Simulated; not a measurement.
Reactions of `N=CC[SiH3]`.

Calculated with an electronic-structure code (gas phase, PBE0-D4/def2-TZVP geometries, no zero-point term in ΔE). CBS: MP2 limit from def2 TZ/QZ plus the TZ coupled-cluster correction, frozen cores. This one scheme is used for every species. Functionals use def2-TZVPP. For As outer-core shells are correlated without core-valence functions, which leaves a few kJ/mol of doubt a bond. Scalar relativity is left out up to krypton. One conformer a species, not always the lowest.

```json
{"reaction": "`N=CC[SiH3]` + `O=C(O)O` → `O=C(O)O[SiH3]` + `CC=N`", "CCSD(T)/CBS(def2) (kcal/mol)": "-20.7"}
{"reaction": "`N=CC[SiH3]` + H₂ → SiH₄ + `CC=N`", "CCSD(T)/CBS(def2) (kcal/mol)": "-5.9"}
{"reaction": "`N=CC[SiH3]` + H–F → `N=CCF` + SiH₄", "CCSD(T)/CBS(def2) (kcal/mol)": "20.8"}
{"reaction": "`N=CC[SiH3]` + `OC(O)=S` → `OC(=S)OC[SiH3]` + `C=N`", "CCSD(T)/CBS(def2) (kcal/mol)": "19.6"}
{"reaction": "`N=CC[SiH3]` + `CO[SiH](O)Cl` → `CO[SiH](Cl)O[SiH3]` + `CC=N`", "CCSD(T)/CBS(def2) (kcal/mol)": "?"}
{"reaction": "`N=CC[SiH3]` + `N=CCF` → `FC/C=N\\[SiH3]` + `CC=N`", "CCSD(T)/CBS(def2) (kcal/mol)": "-6.8"}
{"reaction": "`N=CC[SiH3]` + CH₃NH₂ → `CNC=N` + `C[SiH3]`", "CCSD(T)/CBS(def2) (kcal/mol)": "-8.3"}
{"reaction": "`N=CC[SiH3]` + `[F][AlH][SH]` → `[F][AlH][S][SiH3]` + `CC=N`", "CCSD(T)/CBS(def2) (kcal/mol)": "-15.6"}
{"reaction": "`N=CC[SiH3]` + `C=C` → `C=CC=N` + `C[SiH3]`", "CCSD(T)/CBS(def2) (kcal/mol)": "?"}
{"reaction": "`N=CC[SiH3]` + `[AsH3]` → `[SiH3]C[AsH2]` + `C=N`", "CCSD(T)/CBS(def2) (kcal/mol)": "?"}
```

Task: Fill in the missing values. (Estimate.)

Result: the program gave: `N=CC[SiH3]` + `CO[SiH](O)Cl` → `CO[SiH](Cl)O[SiH3]` + `CC=N`: -26.0 kcal/mol; `N=CC[SiH3]` + `C=C` → `C=CC=N` + `C[SiH3]`: -3.3 kcal/mol; `N=CC[SiH3]` + `[AsH3]` → `[SiH3]C[AsH2]` + `C=N`: +1.2 kcal/mol.

Largest T1 diagnostic: 0.016, for `OC(O)=S`.

Wall-clock times of runs on species here (2 to 13 atoms): PBE0-D4/def2-TZVPP single point (23 runs), 0.05 to 11 s each on 2 to 4 threads, plus one NVIDIA H100 GPU for 2 of the runs; PBE0-D4/def2-TZVP vibrational analysis (19 runs), 0.15 s to 3.5 min each on 2 to 4 threads. They ran on various AMD EPYC, Arm Neoverse and Intel Xeon processors (where recorded). Some hosts and some GPUs were shared with other jobs. The program was a development build.
